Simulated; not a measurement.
Results at the PBE0-D4/def2-TZVP geometry: LUMO energy (B3LYP/def2-TZVPP) -1.66 eV; HOMO–LUMO gap (PBE0/def2-TZVPP) 7.04 eV; size of the dipole moment (B3LYP/def2-TZVPP) 2.32 D.

Each molecule was computed in one conformer, which needn't be the lowest.

Task: Which molecule gave them?
A. `C[O][Ga]([O]C)[O]C`
B. `[CH3][GaH][CH3]`
C. `CC(C)(C)[O][Ga]([Cl])[Cl]`
D. `O[Si](O)(O)[O][GaH2]`

Result: C. The others give `[CH3][GaH][CH3]`: -1.25, 6.71, 0.61; `C[O][Ga]([O]C)[O]C`: -0.98, 7.17, 0.00; `O[Si](O)(O)[O][GaH2]`: -0.56, 7.73, 1.91.

B3LYP here is the variant with VWN-RPA as its local correlation; programs differ in this.

Wall-clock times of runs on species here: PBE0-D4/def2-TZVP vibrational analysis (3 runs), 84 s to 2.8 min each. They ran on 2 threads of AMD EPYC 7R13 (where recorded), plus one NVIDIA H100 GPU for 2 of the runs. Some shared hosts and GPUs; development build.
